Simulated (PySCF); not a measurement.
**Unknowns**

[PySCF 2.14: GIAO PBE0/pcSseg-1 shieldings; structure optimised with GFN2-xTB; isolated molecule; equivalent nuclei averaged; relativity neglected; single conformer]

Chemical shifts δ = σref − σ; TMS for 1H, 13C, all at this level. Splittings of carbon signals by F and P are missing where no couplings were computed. Where no couplings were computed, multiplicities follow the n + 1 count of equivalent neighbours, and m marks all less simple cases (inequivalent or close neighbours, rings, F or P nearby). Acid and N–H amide carbonyl carbons lie up to 10 ppm further downfield in solution (hydrogen bonding). Shifts are as computed. Against solution values, carbons near 30 ppm lie about +3 ppm off and those near 130 ppm about +5 ppm. Of 1211 compounds with measured shifts, 218 miss one by over three times the rms of a fit or turn the order of signals round; such compounds aren't used in these exercises. Groups on amide-type nitrogens are kept apart (slow C–N rotation). OH and NH positions are gas-phase values without hydrogen bonding to other molecules.

Problem. C6H5NO. 1H NMR (400 MHz, computed): δ 6.25 (br, 1H), 4.70 (br, 1H), 3.23 (s, 2H), 1.42 (s, 1H). 13C{1H} NMR (computed): δ 166.1 (C), 78.5 (C), 76.7 (C), 74.7 (CH), 73.1 (C), 28.5 (CH2). Identify the compound.

Solution. `C#CC#CCC(N)=O`. The formula gives 5 degrees of unsaturation (no ring in the answer). 6 carbon signals for 6 carbons: no two carbons are equivalent. Carbon types of the structure: 4 × C, 1 × CH, 1 × CH2, leaving 2 H on heteroatoms. δC 166.1: amide carbonyl carbon; lone-pair donation from the attached heteroatom keeps it upfield of a ketone carbonyl. δC 78.5, 76.7, 73.1: alkyne carbon; sp carbons lie upfield of alkene carbons because the cylindrical π system leaves one tensor component strongly shielded. δC 74.7: terminal alkyne carbon; the triple bond shields along its axis, which puts it between sp3 and sp2 carbons. δC 28.5: sp3 CH2 α to a carbonyl; the adjacent C=O deshields it moderately.

The shifts were computed for this structure.

Problem. C2H4F3PSi2. 1H NMR (500 MHz, computed): δ 4.64 (m, 1H), 2.28 (d, 1H), 1.71 (m, 2H). 13C{1H} NMR (computed): δ 110.2 (CH), 82.8 (C). Give a structure.

Solution. SMILES C#C[Si@H](P)[Si](F)(F)F. 2 carbon signals for 2 carbons: no two carbons are equivalent. Carbon types of the structure: 1 × C, 1 × CH, leaving 3 H on heteroatoms. δC 110.2: terminal alkyne carbon. δC 82.8: alkyne carbon; the triple bond shields along its axis, which puts it between sp3 and sp2 carbons. δH 4.64: hydrogen on a silicon bonded to C, P, Si. δH 2.28: hydrogen on a terminal alkyne carbon; it lies on the axis of the triple bond, in its shielding cone.

This is the structure that produced the data.

Problem. C6H14NOP. 1H NMR (400 MHz, computed): δ 4.25 (m, 2H), 4.18 (m, 2H), 3.10 (m, 3H), 1.56 (m, 2H), 1.42 (m, 2H), 1.25 (m, 3H). 13C{1H} NMR (computed): δ 67.7 (CH2), 33.5 (CH2), 33.2 (CH3), 20.1 (CH3). Give a structure.

Solution. `CN=P1(C)CCOCC1`. 4 carbon signals for 6 carbons: some carbons are equivalent by symmetry or fast rotation. Carbon types of the structure: 4 × CH2, 2 × CH3, which accounts for all hydrogens. δC 67.7: sp3 CH2 bonded to O; the inductive effect lowers its shielding. δC 33.2: methyl carbon bonded to N; pulled downfield by the heteroatom. δH 4.25, 4.18: hydrogen on an sp3 CH2 bonded to O; its carbon carries O, an electronegative neighbour. δH 3.10: hydrogen on a methyl carbon bonded to N; its carbon carries N, hence the downfield position.

The shifts were computed for this structure.

Timing: 3 timed runs behind this (PBE0/pcSseg-1 NMR shielding; inputs of 12 to 23 atoms) took 34 to 49 s of wall time each, on one thread of Arm Neoverse N1 or Arm Neoverse V1. The hosts were shared with other jobs.
